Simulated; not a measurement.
All-electron atom: Th- in [Rn] 6d3 7s2.

All-electron calculation, scalar-relativistic Kohn-Sham, PBEsol, spin-polarised, spherical densities, finite nucleus; open shells are filled with parallel spins first (spin-orbit coupling, left out, can overturn this in heavy ions); Fermi nuclear charge, rms radius 5.7848 fm; hard spherical wall at 5 bohr. Program: a radial shooting solver on a logarithmic mesh with Libxc functionals.

Energy parts (hartree):
part                       energy
total                 -26426.2894
kinetic                30768.7628
electron-nucleus      -66671.2866
Hartree                 9923.7055
exchange-correlation    -447.4710

Orbitals (lengths in bohr, moments of r in powers of bohr):
1s down: occ. 1; eigenvalue (hartree) -4037.231; <1/r> 117.9
1s up: occ. 1; eigenvalue (hartree) -4037.230; <1/r> 117.9
2s up: occ. 1; eigenvalue (hartree) -748.2846; <1/r> 27.77
2s down: occ. 1; eigenvalue (hartree) -748.2829; <1/r> 27.77
2p up: occ. 3; eigenvalue (hartree) -626.6688; <1/r> 23.48
2p down: occ. 3; eigenvalue (hartree) -626.6674; <1/r> 23.48
3s up: occ. 1; eigenvalue (hartree) -187.1202; <1/r> 10.26
3s down: occ. 1; eigenvalue (hartree) -187.1194; <1/r> 10.26
3p up: occ. 3; eigenvalue (hartree) -153.1435; <1/r> 9.043
3p down: occ. 3; eigenvalue (hartree) -153.1427; <1/r> 9.043
3d up: occ. 5; eigenvalue (hartree) -122.5359; <1/r> 8.412
3d down: occ. 5; eigenvalue (hartree) -122.5347; <1/r> 8.412
4s up: occ. 1; eigenvalue (hartree) -46.59983; <1/r> 4.468
4s down: occ. 1; eigenvalue (hartree) -46.59838; <1/r> 4.468
4p up: occ. 3; eigenvalue (hartree) -35.48339; <1/r> 3.952
4p down: occ. 3; eigenvalue (hartree) -35.48200; <1/r> 3.952
4d up: occ. 5; eigenvalue (hartree) -23.91881; <1/r> 3.569
4d down: occ. 5; eigenvalue (hartree) -23.91715; <1/r> 3.569
4f up: occ. 7; eigenvalue (hartree) -11.53411; <1/r> 3.220
4f down: occ. 7; eigenvalue (hartree) -11.53231; <1/r> 3.221
5s up: occ. 1; eigenvalue (hartree) -9.82732; <1/r> 1.995
5s down: occ. 1; eigenvalue (hartree) -9.82221; <1/r> 1.995
5p up: occ. 3; eigenvalue (hartree) -6.43611; <1/r> 1.725
5p down: occ. 3; eigenvalue (hartree) -6.43139; <1/r> 1.724
5d up: occ. 5; eigenvalue (hartree) -2.77808; <1/r> 1.419
5d down: occ. 5; eigenvalue (hartree) -2.77373; <1/r> 1.419
6s up: occ. 1; eigenvalue (hartree) -1.15334; <1/r> 0.8451
6s down: occ. 1; eigenvalue (hartree) -1.13260; <1/r> 0.8526
6p up: occ. 3; eigenvalue (hartree) -0.35812; <1/r> 0.6653
6p down: occ. 3; eigenvalue (hartree) -0.31996; <1/r> 0.6752
7s up: occ. 1; eigenvalue (hartree) 0.35396; <1/r> 0.4111
6d up: occ. 3; eigenvalue (hartree) 0.35754; <1/r> 0.4546
7s down: occ. 1; eigenvalue (hartree) 0.40531; <1/r> 0.4070
6d down: occ. 0; eigenvalue (hartree) 0.41281; <1/r> 0.4570
7p up: occ. 0; eigenvalue (hartree) 0.64764; <1/r> 0.4221
7p down: occ. 0; eigenvalue (hartree) 0.69104; <1/r> 0.4170
7d up: occ. 0; eigenvalue (hartree) 1.19767; <1/r> 0.4774
7d down: occ. 0; eigenvalue (hartree) 1.23641; <1/r> 0.4788

The highest occupied level is 7s down at 11.029 eV. The pressure on the wall is 61.6 GPa. The electron density at the nucleus is 5.72e+06 e/bohr^3 (large components only). The density falls to 0.001 e/bohr^3 at r = 4.55 bohr. Summed over all electrons, <r^2> = 94.61 bohr^2, which gives a Langevin (diamagnetic) susceptibility term of -74.9 x 10^-6 cm^3/mol.

Run time: the run behind this took 0.27 s (wall time) on one thread (processor not recorded).
